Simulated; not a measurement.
Input:

Input:
```yaml
crystal:
  periodic: [false, false, false]
  atoms:
    - {symbol: Ba, position_ang: [-0.00000000, -0.00000000, -0.24333519]}
    - {symbol: O, position_ang: [0.00000000, 0.00000000, 1.70334633]}
basis:
  gaussian:
    orbitals: def2-TZVPD
hamiltonian:
  xc: {name: SVWN5}
magnetization: {spin_polarized: true, initial_magnetization: 2}
```

Problem. Which total energy does the run end on?

Solution. -100.07189 Eh (SVWN5/def2-TZVPD). The basis has 80 functions.

This state (charge 0, triplet) is run at the relaxed geometry of the species with charge 0 and multiplicity 1, and is a spin state other than that species' own.
